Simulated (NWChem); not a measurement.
System meant: CH$_{8}$InP; SMILES of its parts P.[InH2][CH3]

The following NWChem deck was run.

```
start job
memory heap 200 mb stack 900 mb global 1100 mb
geometry units angstroms noautoz
  In    -0.549458     0.649844     0.029055
  H     -1.439689     0.576239     1.543294
  H     -1.433332     0.501735    -1.483823
  C      1.502129     1.431767     0.012391
  H      1.464599     2.539657    -0.013649
  H      2.054149     1.085696    -0.883118
  H      2.053633     1.128214     0.923499
  P      0.160639    -2.112962     0.096570
  H      0.926842    -2.642586     1.184665
  H      0.951275    -2.686658    -0.951202
  H     -0.854951    -3.122264     0.105667
end
basis spherical
  In library def2-svp
  H library def2-svp
  C library def2-svp
  P library def2-svp
end
dft
  xc xpbe96 cpbe96
  iterations 150
  mulliken
end
task dft energy
```

End of the output:

```
             Grid Information
             ----------------
          Grid used for XC integration:  medium
          Radial quadrature: Mura-Knowles
          Angular quadrature: Lebedev.
          Tag              B.-S. Rad. Rad. Pts. Rad. Cut. Ang. Pts.
          ---              ---------- --------- --------- ---------
          In                  1.55      123          11.0       590
          H                   0.35       45          14.0       434
          C                   0.70       49          12.0       434
          P                   1.00       88          12.0       590
          Grid pruning is: on
          Number of quadrature shells:   620
          Spatial weights used:  Erf1

          Convergence Information
          -----------------------
          Convergence aids based upon iterative change in
          total energy or number of iterations.
          Levelshifting, if invoked, occurs when the
          HOMO/LUMO gap drops below (HL_TOL):  1.00D-02
          DIIS, if invoked, will attempt to extrapolate
          using up to (NFOCK): 10 stored Fock matrices.

                    Damping( 0%)  Levelshifting(0.5)       DIIS
                  --------------- ------------------- ---------------
          dE  on:    start            ASAP                start
          dE off:    2 iters        150 iters           150 iters

      Screening Tolerance Information
      -------------------------------
          Density screening/tol_rho:  1.00D-10
          AO Gaussian exp screening on grid/accAOfunc:  14
          CD Gaussian exp screening on grid/accCDfunc:  20
          XC Gaussian exp screening on grid/accXCfunc:  20
          Schwarz screening/accCoul:  1.00D-08

      Superposition of Atomic Density Guess
      -------------------------------------

      charge =      49.0 In (Indium)

      symmetry species            s     p     d     f
      number of basis functions =10     7     6
      number of cont. functions = 4     4     2
      number of closed shells   = 5     3     2
      number of open shells     = 0     1     0
      open shell occupation     = 0     1     0
 ------------------------------------------------------------------------
 atomscf:atomd: error in atom scf                   0
 ------------------------------------------------------------------------
 ------------------------------------------------------------------------
  current input line :
    27: task dft energy
 ------------------------------------------------------------------------
 ------------------------------------------------------------------------
 This error has not yet been assigned to a category
 ------------------------------------------------------------------------
 For more information see the NWChem manual at https://nwchemgit.github.io

0:atomscf:atomd: error in atom scf:Received an Error in Communication
```

Question: Find the fault in this run and fix the input.

Answer: The run crashed. Cause: the def2 basis of a heavy element holds valence functions alone and wants its effective core potential (without it all electrons must fit into that basis). This input runs:
```
start job
memory heap 200 mb stack 900 mb global 1100 mb
geometry units angstroms noautoz
  In    -0.549458     0.649844     0.029055
  H     -1.439689     0.576239     1.543294
  H     -1.433332     0.501735    -1.483823
  C      1.502129     1.431767     0.012391
  H      1.464599     2.539657    -0.013649
  H      2.054149     1.085696    -0.883118
  H      2.053633     1.128214     0.923499
  P      0.160639    -2.112962     0.096570
  H      0.926842    -2.642586     1.184665
  H      0.951275    -2.686658    -0.951202
  H     -0.854951    -3.122264     0.105667
end
basis spherical
  * library def2-svp
end
ecp
  In library def2-ecp
end
dft
  xc xpbe96 cpbe96
  iterations 150
  mulliken
end
task dft energy
```
It converges to -573.98032 Ha (PBE/def2-SVP with def2 effective core potentials on In).
